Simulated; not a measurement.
An input meant for Cu2(O2CCF3)4(NCMe)2 (C₁₂H₆Cu₂F₁₂N₂O₈) (charge 0, triplet).

```yaml
crystal:
  periodic: [false, false, false]
  atoms:
    - {symbol: Cu, position_ang: [0.100529, -0.572649, -1.282509]}
    - {symbol: N, position_ang: [0.592548, -0.476392, -3.402753]}
    - {symbol: C, position_ang: [1.428534, 0.180921, -3.889618]}
    - {symbol: C, position_ang: [2.487720, 1.033339, -4.394593]}
    - {symbol: Cu, position_ang: [-0.090096, -0.373738, 1.351529]}
    - {symbol: N, position_ang: [-0.578614, 0.047577, 3.432845]}
    - {symbol: C, position_ang: [-1.401420, 0.786559, 3.813504]}
    - {symbol: C, position_ang: [-2.443433, 1.725546, 4.182300]}
    - {symbol: O, position_ang: [-1.134471, 1.023825, -1.346806]}
    - {symbol: C, position_ang: [-1.742191, 1.354762, -0.293541]}
    - {symbol: C, position_ang: [-2.789861, 2.490872, -0.477717]}
    - {symbol: F, position_ang: [-3.384248, 2.812469, 0.690825]}
    - {symbol: F, position_ang: [-2.187922, 3.595048, -0.959097]}
    - {symbol: F, position_ang: [-3.743890, 2.107747, -1.343171]}
    - {symbol: O, position_ang: [-1.616287, 0.900452, 0.875065]}
    - {symbol: O, position_ang: [1.661858, 0.716624, -0.997778]}
    - {symbol: C, position_ang: [1.802347, 1.334965, 0.091045]}
    - {symbol: C, position_ang: [2.891640, 2.446509, 0.111378]}
    - {symbol: F, position_ang: [3.875425, 2.111659, 0.964843]}
    - {symbol: F, position_ang: [2.354072, 3.614225, 0.508728]}
    - {symbol: F, position_ang: [3.437059, 2.629240, -1.109974]}
    - {symbol: O, position_ang: [1.188369, 1.179762, 1.180715]}
    - {symbol: O, position_ang: [-1.480338, -1.791630, -1.115678]}
    - {symbol: C, position_ang: [-1.817395, -2.220059, 0.021143]}
    - {symbol: C, position_ang: [-2.989444, -3.244621, 0.044052]}
    - {symbol: F, position_ang: [-3.195193, -3.788484, -1.162286]}
    - {symbol: F, position_ang: [-2.741261, -4.228344, 0.924803]}
    - {symbol: F, position_ang: [-4.117095, -2.603365, 0.424530]}
    - {symbol: O, position_ang: [-1.365962, -1.911487, 1.158529]}
    - {symbol: O, position_ang: [1.332961, -2.099475, -0.860114]}
    - {symbol: C, position_ang: [1.770899, -2.256129, 0.313028]}
    - {symbol: C, position_ang: [2.838001, -3.381082, 0.456394]}
    - {symbol: F, position_ang: [3.414846, -3.366055, 1.664928]}
    - {symbol: F, position_ang: [3.795935, -3.231845, -0.478490]}
    - {symbol: F, position_ang: [2.246001, -4.578996, 0.275549]}
    - {symbol: O, position_ang: [1.454024, -1.650173, 1.372164]}
    - {symbol: H, position_ang: [2.091263, 1.759269, -5.131323]}
    - {symbol: H, position_ang: [2.916871, 1.583977, -3.532103]}
    - {symbol: H, position_ang: [3.283394, 0.429015, -4.872743]}
    - {symbol: H, position_ang: [-3.250190, 1.215638, 4.744494]}
    - {symbol: H, position_ang: [-2.032214, 2.546362, 4.802046]}
    - {symbol: H, position_ang: [-2.862754, 2.148161, 3.245900]}
basis:
  gaussian: {orbitals: cc-pVTZ-PP, fitting: {mean_field: def2-universal-jkfit}}
magnetization: {spin_polarized: true, initial_magnetization: 2}
hamiltonian: {xc: {name: r2SCAN}, dispersion: rvv10}
output: {forces: true}
```

```sh
$ dft run in.yaml --threads 2 --pin off --events-out ev --progress --plain --max-ram 32768MiB --backend cuda --devices 0, --max-vram 18GiB
```

**Question.** Predict how the program answers.

**Answer.** The program refused the input. The basis set is misnamed or doesn't suit the job.
```
Functional definition: r2SCAN+rVV10
Error: [file] the basis set cc-pVTZ-PP has no functions for N
```

Cost: the run behind this (42 atoms in its input) lasted 2.9 s of wall time on one NVIDIA H100 GPU, with 2 threads of AMD EPYC 7R13. The host and GPU were shared, so the time is rough. The program was a development build.
